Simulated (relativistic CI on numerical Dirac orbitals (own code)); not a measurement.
# Forbidden lines of Es25+

These numbers are calculated, not measured: Dirac-Coulomb-Breit CI, separate exchange-only KLI orbitals for each configuration, model QED (radiative potential, 1s self-energy scaled to tabulated hydrogen-like ionisation energies), unscaled Slater integrals (own radial code, finite nucleus).

Configurations in the expansion (outside the closed core [Kr] 4d10 4f14): 5s2 5p6 5d6, 5s2 5p6 5d5 5f, 5s2 5p5 5d7, 5s2 5p6 5d5 6s, 5s2 5p6 5d5 5g, 5s 5p6 5d7, 5s2 5p5 5d6 5f, 5s2 5p6 5d5 6p, 5s2 5p6 5d4 5f 6s, 5s2 5p5 5d6 5g, 5s2 5p6 5d4 6s 6p, 5s 5p6 5d6 5f, 5s2 5p6 5d5 7s, 5s2 5p6 5d5 8s, 5s2 5p6 5d4 6s2, 5s2 5p6 5d3 5f 6s2, 5s2 5p6 5d3 5g 6s2, 5s2 5p5 5d4 5f 6s2, 5p6 5d8, 5p5 5d9, 5p5 5d8 5f. Double excitations out of closed p, d and f shells are left out; levels of such configurations are missing from the list, as are those of other unlisted configurations, and high levels can miss mixing partners. These lack a partner that the ground configuration has and come out too high: 5s2 5p5 5d6 5g.

| λ vac (nm) | Lower | Upper | Type | A (s⁻¹) | gf | Branching (%) |
| --- | --- | --- | --- | --- | --- | --- |
| 58.873 | 5s2 5p6 5d6 5D_3 [19] | 5s2 5p6 5d6 3P_2 [32] | M1 | 4.40e+04 | 1.14e-05 | 37.4 |
| 60.925 | 5s2 5p6 5d6 3H_4 [18] | 5s2 5p6 5d6 1G_4 [31] | M1 | 6.49e+04 | 3.25e-05 | 51.9 |
| 62.729 | 5s2 5p6 5d6 3G_5 [7] | 5s2 5p6 5d6 1G_4 [24] | M1 | 2.87e+04 | 1.52e-05 | 68.4 |
| 63.692 | 5s2 5p6 5d6 3F_4 [1] | 5s2 5p6 5d6 3D_3 [10] | M1 | 1.52e+04 | 6.49e-06 | 78.7 |
| 64.315 | 5s2 5p6 5d6 3H_5 [20] | 5s2 5p6 5d6 1G_4 [31] | M1 | 3.89e+04 | 2.17e-05 | 31.1 |
| 65.289 | 5s2 5p6 5d6 5D_3 [4] | 5s2 5p6 5d6 5D_3 [19] | M1 | 3.15e+04 | 1.41e-05 | 42.2 |
| 66.427 | 5s2 5p6 5d6 5D_2 [16] | 5s2 5p6 5d6 3P_1 [29] | M1 | 1.42e+05 | 2.82e-05 | 78.5 |
| 67.030 | 5s2 5p6 5d6 5D_4 [5] | 5s2 5p6 5d6 5D_3 [19] | M1 | 2.74e+04 | 1.29e-05 | 36.7 |
| 69.729 | 5s2 5p6 5d6 5D_4 [5] | 5s2 5p6 5d6 3H_4 [18] | M1 | 6.52e+04 | 4.28e-05 | 79.6 |
| 70.358 | 5s2 5p6 5d6 3H_6 [8] | 5s2 5p6 5d6 1I_6 [21] | M1 | 2.00e+04 | 1.93e-05 | 69.6 |
| 72.168 | 5s2 5p6 5d6 3F_4 [1] | 5s2 5p6 5d6 3G_5 [7] | M1 | 8.88e+03 | 7.63e-06 | 98.9 |
| 72.859 | 5s2 5p6 5d6 3P_2 [2] | 5s2 5p6 5d6 3F_2 [9] | M1 | 2.71e+04 | 1.08e-05 | 99.5 |
| 74.338 | 5s2 5p6 5d6 3G_5 [7] | 5s2 5p6 5d6 3H_5 [20] | M1 | 1.30e+04 | 1.18e-05 | 28.6 |
| 74.766 | 5s2 5p6 5d6 3H_6 [8] | 5s2 5p6 5d6 3H_5 [20] | M1 | 2.53e+04 | 2.34e-05 | 55.9 |
| 74.925 | 5s2 5p6 5d6 5D_3 [4] | 5s2 5p6 5d6 5D_2 [16] | M1 | 7.53e+04 | 3.17e-05 | 76.2 |
| 77.072 | 5s2 5p6 5d6 5D_1 [6] | 5s2 5p6 5d6 5D_0 [17] | M1 | 1.08e+05 | 9.57e-06 | 98.1 |
| 77.118 | 5s2 5p6 5d6 3D_3 [10] | 5s2 5p6 5d6 3F_3 [22] | M1 | 2.04e+04 | 1.27e-05 | 40.2 |
| 82.629 | 5s2 5p6 5d6 3F_4 [1] | 5s2 5p6 5d6 5D_4 [5] | M1 | 3.92e+04 | 3.61e-05 | 100.0 |
| 85.438 | 5s2 5p6 5d6 3F_4 [1] | 5s2 5p6 5d6 5D_3 [4] | M1 | 3.16e+04 | 2.42e-05 | 75.6 |
| 89.341 | 5s2 5p6 5d6 3P_2 [2] | 5s2 5p6 5d6 5D_1 [6] | M1 | 4.31e+04 | 1.55e-05 | 92.0 |

Terms are leading LS components. Brackets give the number of a level in order of energy, since labels repeat. The list gives strong lines, with weight on those to low levels, among the lowest 400 of 10539 levels, so that lines to higher ones, which can be the strongest, are missing. Levels whose partners in the same complex of configurations lie outside the list can be far off, and so can their lines. Rates are taken at the computed energies, electric ones in the length gauge.

At this charge energies of transitions that change n are usually good to better than 1 %, and those within a shell (Δn = 0) to a few per cent. Terms inside the open d or f shell come out 10 to 20 % too wide with unscaled integrals.

LS names give the leading component of a level, which can be under half, so a name can repeat, a term be missing and a line seem to break the LS rules.

Cost: the calculation behind this needed 18 s on one thread of Arm Neoverse V1. The host was shared with other jobs, which can slow a run.
